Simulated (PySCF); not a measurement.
Compound: cis-PdCl2(CNMe)2, C4H6Cl2N2Pd (singlet state).
Bonds: Pd1–Cl2, Pd1–Cl3, Pd1–C4, Pd1–C10, C4–N5, N5–C6, C10–N11, N11–C12. Hydrogens: H7, H8, H9 on C6; H13, H14, H15 on C12.

Method: PySCF, PBE0-D3(BJ)/def2-SVP geometry optimisation, gas phase, def2 core potentials past Kr; density fitting, grid level 1; the optimiser is geomeTRIC in internal coordinates, started from a GFN2-xTB structure with every atom displaced at random (about 0.03 Å).

Step 1: E = -35721.7928 eV
```
atom  x, y, z in Å  |  force x, y, z in eV/Å
Pd1     0.9503    0.9107    0.0790   -1.416   1.378  -0.051
Cl2     3.1389    1.0362    0.1156    1.903  -0.249   0.056
Cl3     0.8558    3.2193    0.1627   -0.128   0.249   0.019
C4     -0.9380    1.1694    0.0173   -3.293   0.764  -0.073
N5     -2.0753    1.5118   -0.0169    2.667  -0.918   0.069
C6     -3.3445    2.1285   -0.0030    1.305  -0.081   0.408
H7     -3.1993    3.2066   -0.0054   -0.072   0.422  -0.068
H8     -3.8520    1.8258    0.8961   -0.532  -0.130   0.692
H9     -3.8990    1.8022   -0.8519   -0.734  -0.227  -1.013
C10     1.1713   -0.9413    0.0091    0.455  -0.885  -0.034
N11     1.5937   -2.0227   -0.0290   -0.106  -0.127   0.119
C12     2.2952   -3.2435   -0.0628   -2.648  -0.409  -0.262
H13     3.3199   -3.0334   -0.1389    1.951   0.168   0.010
H14     1.9350   -3.8028   -0.9443    0.303  -0.017   0.031
H15     2.0154   -3.8431    0.8163    0.345   0.062   0.096
```

Step 2: E = -35721.8585 eV
```
atom  x, y, z in Å  |  force x, y, z in eV/Å
Pd1     0.9235    0.9522    0.0732   -1.048  -0.292  -0.089
Cl2     3.1856    0.7021    0.1066    1.020   0.581   0.067
Cl3     0.5391    3.2398    0.1547    0.660   0.616   0.062
C4     -0.9883    1.2460    0.0200    3.501  -1.340   0.072
N5     -2.0752    1.5723   -0.0083   -3.968   0.882  -0.059
C6     -3.3466    2.1850    0.0058    0.197  -0.198   0.053
H7     -3.2127    3.2773   -0.0019   -0.020  -0.015  -0.045
H8     -3.8859    1.8890    0.9195    0.023   0.038  -0.074
H9     -3.9273    1.8620   -0.8717    0.029   0.081   0.040
C10     1.2497   -0.9366    0.0020    0.095  -0.421  -0.020
N11     1.6640   -2.0251   -0.0340   -0.371  -0.198  -0.002
C12     2.3376   -3.2658   -0.0692   -0.372   0.223  -0.120
H13     3.4196   -3.0813   -0.1234    0.026  -0.050   0.073
H14     2.0103   -3.8387   -0.9498    0.079   0.052  -0.044
H15     2.0739   -3.8542    0.8206    0.148   0.042   0.085
```

Step 3: E = -35722.0356 eV
```
atom  x, y, z in Å  |  force x, y, z in eV/Å
Pd1     0.9613    0.9874    0.0758   -0.818  -0.082  -0.075
Cl2     3.2353    0.8205    0.1113    0.689   0.330   0.049
Cl3     0.6666    3.2901    0.1606    0.392   0.272   0.040
C4     -0.9566    1.2449    0.0219    2.095  -0.749   0.045
N5     -2.0614    1.5489   -0.0080   -2.318   0.494  -0.020
C6     -3.3455    2.1324    0.0035    0.144  -0.170   0.054
H7     -3.2362    3.2274   -0.0049   -0.030  -0.024  -0.045
H8     -3.8799    1.8256    0.9166    0.020   0.037  -0.070
H9     -3.9176    1.7963   -0.8748    0.028   0.081   0.039
C10     1.2533   -0.9085    0.0033    0.136  -0.300  -0.013
N11     1.6407   -2.0062   -0.0338   -0.234  -0.090   0.001
C12     2.2843   -3.2616   -0.0706   -0.330   0.165  -0.113
H13     3.3708   -3.1029   -0.1254    0.002  -0.054   0.071
H14     1.9434   -3.8262   -0.9513    0.078   0.050  -0.045
H15     2.0089   -3.8441    0.8196    0.146   0.038   0.082
```

Problem. Estimate the geometry and energy of step 4. (The exact step hangs on the optimiser's Hessian estimate; all steps are aligned on step 3, rigid shifts and turns removed.)

Solution. E = -35722.1500 eV, largest force 0.414 eV/Å
```
atom  x, y, z in Å  |  force x, y, z in eV/Å
Pd1     1.0169    1.0475    0.0770   -0.281   0.059  -0.034
Cl2     3.3172    0.9812    0.1148    0.195   0.066   0.022
Cl3     0.8314    3.3559    0.1714    0.101   0.050   0.015
C4     -0.9028    1.2481    0.0280    0.372  -0.130   0.000
N5     -2.0313    1.5151   -0.0020   -0.410   0.049   0.025
C6     -3.3347    2.0462    0.0016    0.020  -0.083   0.016
H7     -3.2726    3.1444   -0.0118   -0.014  -0.007  -0.025
H8     -3.8663    1.7244    0.9100    0.018   0.014  -0.036
H9     -3.8897    1.6929   -0.8805    0.027   0.042   0.028
C10     1.2711   -0.8575    0.0031    0.098   0.008  -0.004
N11     1.6081   -1.9693   -0.0349   -0.097  -0.116  -0.009
C12     2.1909   -3.2495   -0.0745   -0.067   0.052  -0.033
H13     3.2855   -3.1412   -0.1230   -0.044  -0.036   0.026
H14     1.8355   -3.7977   -0.9589    0.028   0.022  -0.018
H15     1.9081   -3.8166    0.8236    0.055   0.010   0.027
```

The energy changes by -0.1144 eV. The first-order estimate −F·Δx gives -0.1816 eV and the mean of the old and new forces, exact on a quadratic surface, -0.1159 eV. The step makes an angle of 83° with the force vector and moves no atom by more than 0.180 Å.

What follows is the cost of the whole optimisation. The run took 2.9 min of wall time on Intel Xeon Platinum 8488C, one thread, shared host with 96 logical CPUs at a one-minute load of 21, and the process peaked at 0.81 GiB of memory.
